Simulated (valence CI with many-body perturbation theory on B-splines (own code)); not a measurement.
# Rf⁹⁷⁺: electric-dipole lines

Method: configuration interaction combined with many-body perturbation theory (CI+MBPT): five valence electrons over a frozen Dirac-Fock core [He], radial functions for each j: 11 s, 11 p, 10 d, 8 f, 5 g, 2 h, with the one-electron correlation potential Σ1 (screened to all orders), the two-electron term Σ2, the three-electron term Σ3, Breit, model QED; selected single and double excitations, second order for the rest, scaled by the run's own slope (own B-spline code, finite nucleus).

The last digits are not significant, and no measured levels were compared; by estimate large intervals hold to a few tenths of a per cent, small ones and those within an open d or f shell to about a per cent. Among the levels kept, up to 6800 cm⁻¹ of a level comes from second order outside the variational space, and about a tenth of that is noise between levels of different J, which matters for small intervals.

Lines 51 to 100 of 600 in falling wavelength, among levels below 31673 eV, chosen from the strongest by gf and those to the six lowest levels. Wavelengths and rates use the calculated energies. Electric multipoles are in the length gauge, E1 and E2 with the static RPA response of the core. Weak lines are less certain than strong ones. Lines between different terms over intervals too small for the method are left out, as are lines whose strength nearly cancels.

Levels are named by their leading jj configuration (3d3/2^4 stands for four electrons in 3d with j = 3/2), which in mixed levels can hold well under half, so a name can repeat and another be missing. Letters in brackets count levels of one name in rising energy.

| λ vac (Å) | Upper | Lower | A (s⁻¹) | S (a.u.) |
| --- | --- | --- | --- | --- |
| 23.76 | (2s 2p1/2^2 2p3/2 3d5/2) J=9/2 | (2s^2 2p1/2 2p3/2 3d5/2) J=9/2 | 2.71e+10 | 1.80e-03 |
| 23.74 | (2s 2p1/2^2 2p3/2 3d5/2) J=3/2 [a] | (2s^2 2p1/2 2p3/2 3d5/2) J=3/2 [b] | 2.04e+10 | 5.39e-04 |
| 23.57 | (2s 2p1/2^2 2p3/2 3d5/2) J=7/2 [a] | (2s^2 2p1/2 2p3/2 3d5/2) J=7/2 [b] | 2.80e+10 | 1.45e-03 |
| 23.45 | (2s 2p1/2^2 2p3/2 3s) J=5/2 | (2s^2 2p1/2 2p3/2 3s) J=5/2 | 3.02e+10 | 1.15e-03 |
| 23.36 | (2s 2p1/2^2 2p3/2 3p3/2) J=7/2 | (2s^2 2p1/2 2p3/2 3p3/2) J=7/2 | 1.80e+10 | 9.05e-04 |
| 23.33 | (2s 2p1/2^2 2p3/2 3p3/2) J=5/2 [a] | (2s^2 2p1/2 2p3/2 3p3/2) J=5/2 [b] | 1.19e+10 | 4.46e-04 |
| 23.33 | (2s 2p1/2^2 2p3/2 3d5/2) J=9/2 | (2s^2 2p1/2 2p3/2 3d5/2) J=7/2 [a] | 1.25e+11 | 7.80e-03 |
| 23.24 | (2s 2p1/2^2 2p3/2 3d5/2) J=7/2 [a] | (2s^2 2p1/2 2p3/2 3d5/2) J=5/2 [b] | 6.96e+10 | 3.45e-03 |
| 23.02 | (2s 2p1/2^2 2p3/2 3d3/2) J=7/2 | (2s^2 2p1/2 2p3/2 3d3/2) J=7/2 | 3.03e+10 | 1.46e-03 |
| 22.94 | (2s 2p1/2^2 2p3/2 3d3/2) J=5/2 [a] | (2s^2 2p1/2 2p3/2 3d3/2) J=3/2 [a] | 2.30e+10 | 8.24e-04 |
| 22.86 | (2s 2p1/2^2 2p3/2 3s) J=5/2 | (2s^2 2p1/2 2p3/2 3s) J=3/2 [a] | 2.76e+10 | 9.76e-04 |
| 22.81 | (2s 2p1/2^2 2p3/2 3d3/2) J=5/2 [a] | (2s^2 2p1/2 2p3/2 3d3/2) J=5/2 [a] | 3.24e+10 | 1.14e-03 |
| 22.68 | (2s 2p1/2^2 2p3/2 3d5/2) J=5/2 [a] | (2s^2 2p1/2 2p3/2 3d5/2) J=5/2 [a] | 3.40e+10 | 1.18e-03 |
| 22.60 | (2s 2p1/2^2 2p3/2 3d5/2) J=5/2 [a] | (2s^2 2p1/2 2p3/2 3d5/2) J=3/2 [a] | 5.99e+10 | 2.05e-03 |
| 22.58 | (2s 2p1/2^2 2p3/2 3p1/2) J=5/2 | (2s^2 2p1/2 2p3/2 3p1/2) J=5/2 | 3.27e+10 | 1.11e-03 |
| 22.52 | (2s 2p1/2 2p3/2^3) J=5/2 | (2s^2 2p3/2^3) J=3/2 | 4.66e+10 | 1.57e-03 |
| 22.50 | (2s 2p1/2^2 2p3/2 3d5/2) J=1/2 | (2s^2 2p1/2 2p3/2 3d5/2) J=3/2 [b] | 6.47e+10 | 7.27e-04 |
| 22.48 | (2s 2p1/2^2 2p3/2 3d3/2) J=3/2 [a] | (2s^2 2p1/2 2p3/2 3d3/2) J=3/2 [a] | 2.62e+10 | 5.88e-04 |
| 22.39 | (2s 2p1/2^2 2p3/2 3p3/2) J=3/2 [a] | (2s^2 2p1/2 2p3/2 3p3/2) J=3/2 [a] | 2.94e+10 | 6.50e-04 |
| 22.28 | (2s 2p1/2^2 2p3/2 3p1/2) J=5/2 | (2s^2 2p1/2 2p3/2 3p1/2) J=3/2 [a] | 1.86e+10 | 6.10e-04 |
| 22.09 | (2s 2p1/2^2 2p3/2 3p1/2) J=3/2 [a] | (2s^2 2p1/2 2p3/2 3p1/2) J=3/2 [a] | 3.97e+10 | 8.45e-04 |
| 21.98 | (2s 2p1/2^2 2p3/2 3d5/2) J=7/2 [a] | (2s^2 2p1/2 2p3/2 3d5/2) J=9/2 | 1.28e+10 | 5.36e-04 |
| 21.94 | (2s 2p1/2^2 2p3/2 3p1/2) J=3/2 [a] | (2s^2 2p1/2 2p3/2 3p1/2) J=1/2 | 4.21e+10 | 8.79e-04 |
| 21.88 | (2s 2p1/2^2 2p3/2 3d5/2) J=3/2 [a] | (2s^2 2p1/2 2p3/2 3d5/2) J=5/2 [a] | 4.71e+10 | 9.73e-04 |
| 21.88 | (2s 2p1/2^2 2p3/2 3s) J=3/2 [a] | (2s^2 2p1/2 2p3/2 3s) J=3/2 [b] | 2.80e+10 | 5.78e-04 |
| 21.45 | (2s 2p1/2^2 2p3/2 3s) J=3/2 [a] | (2s^2 2p1/2 2p3/2 3s) J=1/2 | 3.11e+10 | 6.06e-04 |
| 21.36 | (2s 2p1/2^2 2p3/2 3p3/2) J=5/2 [a] | (2s^2 2p1/2 2p3/2 3p3/2) J=7/2 | 1.73e+10 | 5.00e-04 |
| 21.22 | (2s^2 2p1/2 2p3/2 3d5/2) J=5/2 [a] | (2s^2 2p1/2 2p3/2 3p3/2) J=5/2 [b] | 1.74e+11 | 4.92e-03 |
| 21.17 | (2s^2 2p1/2 2p3/2 3d5/2) J=3/2 [b] | (2s^2 2p1/2 2p3/2 3p3/2) J=1/2 [b] | 3.89e+11 | 7.30e-03 |
| 21.14 | (2s^2 2p1/2 2p3/2 3d5/2) J=1/2 | (2s^2 2p1/2 2p3/2 3p3/2) J=1/2 [b] | 3.41e+11 | 3.18e-03 |
| 21.11 | (2s 2p1/2^2 2p3/2^2) J=5/2 | (2s^2 2p1/2 2p3/2^2) J=5/2 | 4.55e+10 | 1.27e-03 |
| 21.08 | (2s^2 2p1/2 2p3/2 3d5/2) J=3/2 [a] | (2s^2 2p1/2 2p3/2 3p3/2) J=3/2 [b] | 2.76e+11 | 5.10e-03 |
| 21.02 | (2s 2p1/2^2 2p3/2 3p3/2) J=5/2 [a] | (2s^2 2p1/2 2p3/2 3p3/2) J=5/2 [a] | 1.57e+10 | 4.33e-04 |
| 21.01 | (2s^2 2p1/2 2p3/2 3d5/2) J=5/2 [a] | (2s^2 2p1/2 2p3/2 3p3/2) J=3/2 [b] | 7.45e+10 | 2.05e-03 |
| 20.88 | (2s 2p1/2^2 2p3/2 3p3/2) J=1/2 [a] | (2s^2 2p1/2 2p3/2 3p3/2) J=3/2 [a] | 5.87e+10 | 5.28e-04 |
| 20.68 | (2s 2p1/2^2 2p3/2 3d5/2) J=5/2 [a] | (2s 2p1/2^2 2p3/2 3p3/2) J=5/2 [a] | 3.51e+11 | 9.18e-03 |
| 20.64 | (2s 2p1/2^2 2p3/2 3d5/2) J=3/2 [b] | (2s 2p1/2^2 2p3/2 3p3/2) J=1/2 [b] | 6.66e+11 | 1.15e-02 |
| 20.59 | (2s 2p1/2^2 2p3/2 3p1/2) J=3/2 [b] | (2s^2 2p1/2 2p3/2 3p1/2) J=3/2 [b] | 2.38e+10 | 4.11e-04 |
| 20.59 | (2s^2 2p1/2 2p3/2 3d5/2) J=5/2 [b] | (2s^2 2p1/2 2p3/2 3p3/2) J=5/2 [b] | 1.56e+11 | 4.03e-03 |
| 20.57 | (2s 2p1/2^2 2p3/2 3p1/2) J=1/2 | (2s^2 2p1/2 2p3/2 3p1/2) J=3/2 [b] | 4.61e+10 | 3.96e-04 |
| 20.55 | (2s 2p1/2^2 2p3/2^2) J=5/2 | (2s^2 2p1/2 2p3/2^2) J=3/2 | 5.83e+10 | 1.50e-03 |
| 20.52 | (2s 2p1/2^2 2p3/2 3d5/2) J=7/2 [a] | (2s 2p1/2^2 2p3/2 3p3/2) J=5/2 [a] | 6.59e+11 | 2.25e-02 |
| 20.51 | (2s 2p1/2^2 2p3/2 3d5/2) J=5/2 [b] | (2s 2p1/2^2 2p3/2 3p3/2) J=3/2 [b] | 7.85e+11 | 2.01e-02 |
| 20.40 | (2s 2p1/2^2 2p3/2 3d5/2) J=3/2 [a] | (2s 2p1/2^2 2p3/2 3p3/2) J=1/2 [a] | 3.29e+11 | 5.52e-03 |
| 20.40 | (2s^2 2p1/2 2p3/2 3d5/2) J=5/2 [b] | (2s^2 2p1/2 2p3/2 3p3/2) J=3/2 [b] | 5.71e+11 | 1.43e-02 |
| 20.34 | (2s^2 2p1/2 2p3/2 3d5/2) J=7/2 [b] | (2s^2 2p1/2 2p3/2 3p3/2) J=5/2 [b] | 7.52e+11 | 2.50e-02 |
| 20.30 | (2s 2p1/2^2 2p3/2 3d5/2) J=3/2 [b] | (2s 2p1/2^2 2p3/2 3p3/2) J=3/2 [b] | 2.37e+11 | 3.91e-03 |
| 20.29 | (2s^2 2p1/2 2p3/2 3d5/2) J=7/2 [a] | (2s^2 2p1/2 2p3/2 3p3/2) J=7/2 | 3.27e+10 | 1.08e-03 |
| 20.27 | (2s 2p1/2^2 2p3/2 3d5/2) J=7/2 [b] | (2s 2p1/2^2 2p3/2 3p3/2) J=5/2 [b] | 9.43e+11 | 3.10e-02 |
| 20.27 | (2s 2p1/2^2 2p3/2 3d5/2) J=9/2 | (2s 2p1/2^2 2p3/2 3p3/2) J=7/2 | 8.29e+11 | 3.41e-02 |

Timing: the run behind this took 76 s of wall time on one thread of Intel Xeon 6975P-C (Granite Rapids). The host was shared, so the time is rough.
